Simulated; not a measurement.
Species: NO₂ (charge 0, doublet). 
Structure (B3LYP-D3(BJ)/def2-TZVP minimum search):
```
N
O 1 1.1906
O 1 1.1906 2 134.41
```
Charge 0, spin multiplicity 2.

Property: vertical ionisation energy (to the singlet state of charge +1; each state is the SCF solution reached for its spin; for the singlet the Hartree-Fock reference is unstable and T1 is 0.027), in eV. Correlated levels leave the core frozen; radicals and triplets are spin-unrestricted; no spin-orbit term is included. Non-relativistic. CBS marks a two-point X^-3 extrapolation of the correlation energy; Hartree-Fock from the larger set. [CCSD(T)-MP2]/basis is that difference in the basis named.

RI-MP2/CBS(aug-cc-pVTZ,aug-cc-pVQZ)+[CCSD(T)-MP2]/aug-cc-pVTZ gives 11.18 eV.

**Question.** Another calculation gave 12.12 eV. Which level was it?
A) B3LYP/def2-TZVPD
B) PBE/def2-TZVPD
C) SVWN5/def2-TZVPD
D) BHLYP/def2-TZVPD

**Answer.** D, BHLYP/def2-TZVPD. The others give 11.27 (SVWN5), 11.66 (B3LYP), 11.12 (PBE) eV.
